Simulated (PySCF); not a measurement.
These 2 structures share the formula C6H15As. Theory: PBE0-D3(BJ)/def2-SVP geometry optimisation, gas phase (PySCF 2.14.0). Energies are electronic, without zero-point or thermal terms, for one conformer each. No frequencies were run at this level. Point groups hold within 0.08 Å.

Question: Order them by energy at this level, lowest first, and give relative energies in kJ/mol.
A. `[CH3:1][CH2:2][CH2:3][AsH:4][CH2:5][CH2:6][CH3:7]` with C1–C2–C3–As4 177°, C2–C3–As4–C5 76°, C3–As4–C5–C6 156°, As4–C5–C6–C7 61°
B. `[CH3:1][CH2:2][As:3]([CH2:4][CH3:5])[CH2:6][CH3:7]` with C1–C2–As3–C4 71°, C2–As3–C4–C5 -98°, C2–As3–C6–C7 -179° (triethylarsine)

Answer: B (0.0), A (6.7).

Neighbours about 10 kJ/mol apart or less (CC[As](CC)CC and CCC[AsH]CCC) can change places with a better method, another conformer or zero-point energy.

```tsv
SMILES	E (Eh)	E rel (kJ/mol)	dipole (D)	point group	A, B, C (MHz)
CC[As](CC)CC	-2472.55160	0.0	1.10	C1	2223, 1349, 964.7
CCC[AsH]CCC	-2472.54904	6.7	1.13	C1	3757, 768.8, 694.7
```

Of two timed runs behind this (PBE0-D3(BJ)/def2-SVP geometry optimisation; inputs of 22 atoms), the shorter needed 2 min of wall time and the longer 2.8 min, on one thread (processor not recorded).
